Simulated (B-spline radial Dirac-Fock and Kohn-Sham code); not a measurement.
# Bk⁷⁺: M4-N45N45 lines in intermediate coupling

System: berkelium as Bk⁷⁺, configuration [Rn] 5f4.

The run's input, task.json:

```json
{"items": [{
  "Z": 97,
  "q": 7,
  "cfg": [[1, 0, 2], [2, 0, 2], [2, 1, 6], [3, 0, 2], [3, 1, 6], [3, 2, 10], [4, 0, 2], [4, 1, 6], [4, 2, 10], [4, 3, 14], [5, 0, 2], [5, 1, 6], [5, 2, 10], [5, 3, 4], [6, 0, 2], [6, 1, 6]],
  "A": 247,
  "rrms": 5.8153,
  "do": ["binding", "quiet", "double"]
}]}
```

Launch: `python xray_run.py task.json out`

The computed values come from a B-spline atomic structure program: multi-electron Dirac-Fock with separately optimised hole states, Breit and Lamb-shift corrections added in first order. The two-hole levels come from diagonalising the Coulomb interaction among the jj configurations; intensities are independent-particle Coulomb rates. Kinetic energies are from the vacuum level. The model has no electron correlation. Open outer shells are spectators and are not coupled to the holes.

```
kinetic energy (eV)  J  leading jj holes (weight)  leading LS term (weight)  intensity (%)
             2259.7  0                N4N4 (0.99)                ³P0 (0.52)            8.4
             2272.5  2                N4N4 (1.00)                ³F2 (0.62)           25.7
             2324.0  4                N4N5 (1.00)                ¹G4 (0.85)           28.8
             2324.8  1                N4N5 (1.00)                ³P1 (1.00)            8.9
             2327.0  2                N4N5 (1.00)                ³P2 (0.51)           13.2
             2332.1  3                N4N5 (1.00)                ³F3 (1.00)           14.3
             2372.3  0                N5N5 (0.99)                ¹S0 (0.52)            0.1
             2383.0  2                N5N5 (1.00)                ¹D2 (0.49)            0.4
             2387.6  4                N5N5 (1.00)                ³F4 (0.85)            0.1
```

The strongest line, by its leading LS label ¹G4, lies at 2324.0 eV. The mean weight of the leading component is 1.00 in jj and 0.71 in LS coupling, so jj labels describe these levels better.

Run: 54 s of CPU time on 1 thread of Neoverse-V2 (shared host), peak memory 0.62 GiB.
